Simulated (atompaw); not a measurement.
**Building the PAW (atompaw) potential for Ta (Z = 73) (PBEsol, scalar-relativistic).**

The input file (atompaw 4.2.0.5):

```
Ta 73
GGA-PBESOL scalarrelativistic loggrid 2001 logderivrange -7 5 301
6 6 5 4 0 0
6 0 1.75
6 1 0
5 2 3
0 0 0
c
c
c
c
v
v
c
c
c
v
v
c
c
v
c
2
2.45 2.15 1.60 2.40
n
n
y
2.5
n
custom rrkj vanderbiltortho besselshape
bessel
1.30
2.45
1.45
1.80
2.45
2.45
PWSCFOUT
UPFDX 0.0125d0 UPFXMIN -7.d0 UPFZMESH 73.d0
END
```

Command:

```bash
atompaw < Ta.input > Ta.log
```

Output (summary file):

```
Completed calculations for Ta (AE)

 Exchange-correlation type: GGA, Perdew-Burke-Ernzerhof modified (PBEsol)

 Radial integration grid is logarithmic
 r0 =   9.3554737E-05 h =   6.8294958E-03   n =      2001 rmax =   8.0000000E+01

 Scalar relativistic calculation

 AEatom converged in  39 iterations
   nz     =  73.00
   delta  =       7.551682145230E-16

 All Electron Orbital energies:
  n  l      occupancy      energy
  1  0      2.0000000E+00 -4.9500313E+03
  2  0      2.0000000E+00 -8.5058820E+02
  3  0      2.0000000E+00 -1.9493371E+02
  4  0      2.0000000E+00 -3.9818616E+01
  5  0      2.0000000E+00 -5.4916224E+00
  6  0      1.7500000E+00 -5.1088773E-01
  2  1      6.0000000E+00 -7.4545728E+02
  3  1      6.0000000E+00 -1.6367117E+02
  4  1      6.0000000E+00 -2.9563415E+01
  5  1      6.0000000E+00 -3.0214395E+00
  6  1      0.0000000E+00 -1.9012679E-01
  3  2      1.0000000E+01 -1.2719206E+02
  4  2      1.0000000E+01 -1.6442806E+01
  5  2      3.0000000E+00 -3.8580946E-01
  4  3      1.4000000E+01 -1.9415353E+00

 Total energy
   Total                    :   -31199.70455065361966

 ---
 Completed calculations for Ta (SC)

 Exchange-correlation type: GGA, Perdew-Burke-Ernzerhof modified (PBEsol)

 Radial integration grid is logarithmic
 r0 =   9.3554737E-05 h =   6.8294958E-03   n =      2001 rmax =   8.0000000E+01

 Scalar relativistic calculation

 SCatom converged in   4 iterations
   nz     =  73.00
   delta  =       9.411865491686E-16

 Valence Electron Orbital energies:
  n  l      occupancy      energy
   5  0      2.0000000E+00 -5.4916224E+00
   6  0      1.7500000E+00 -5.1088773E-01
   5  1      6.0000000E+00 -3.0214395E+00
   6  1      0.0000000E+00 -1.9012679E-01
   5  2      3.0000000E+00 -3.8580946E-01

 Total energy
   Total                    :   -31199.70455066774957
   Valence                  :     -716.98727908305500

 PAW parameters:
       lmax =            2
         rc =    2.4570141497412199
        irc =         1491
   rc_shape =    2.1579984657412172
    rc_vloc =    1.6088152474348905
    rc_core =    2.4071839451267358
   Vloc: truncated form - Vps(r)=A.sin(qr)/r for r<rc
   Projector type: RRKJ pseudization + Vanderbilt ortho.
   Bessel compensation charge shape zeroed at   2.1580E+00

 Number of basis functions     6
 No.   n  nodes  l      Energy         Cp coeff         Occ
  1    5    4    0   -0.5491622E+01 -0.1519092E+01  0.2000000E+01
  2    6    5    0   -0.5108877E+00  0.3253383E+01  0.1750000E+01
  3    5    3    1   -0.3021439E+01 -0.1739589E+01  0.6000000E+01
  4    6    4    1   -0.1901268E+00 -0.3308325E+02  0.0000000E+00
  5    5    2    2   -0.3858095E+00 -0.9688781E+00  0.3000000E+01
  6  999    3    2    0.2500000E+01 -0.8426415E+01  0.0000000E+00

 Eigenvalues of overlap operator (in the basis of projectors):
    1        2.54020902E-01
    2        2.78227794E-01
    3        1.66712837E+00
    4        4.67662830E+01
    5        9.56265050E+01
    6        2.92740051E+03

 Orbital leakage outside PAW augmentation regions
   orb  is_core?  %out_of_sphere
   1 0    T           0.00
   2 0    T           0.00
   3 0    T           0.00
   4 0    T           0.00
   5 0    F           0.30
   6 0    F          74.50
   2 1    T           0.00
   3 1    T          -0.00
   4 1    T           0.00
   5 1    F           1.93
   6 1    F          92.96
   3 2    T           0.00
   4 2    T           0.00
   5 2    F          32.55
   4 3    T           0.12

 Summary of PAW energies
   Total valence energy     :   -716.98817093659704
   Smooth energy            :     45.59230757117354
   One center               :   -762.58047850777064
   Smooth kinetic           :     42.98216826269809
   Vloc energy              :      6.68408416911452
   Smooth exch-corr         :    -17.72554096879938
   One-center xc            :   -603.05614511339786
```

The run took about 10 s on one core of a shared server CPU.
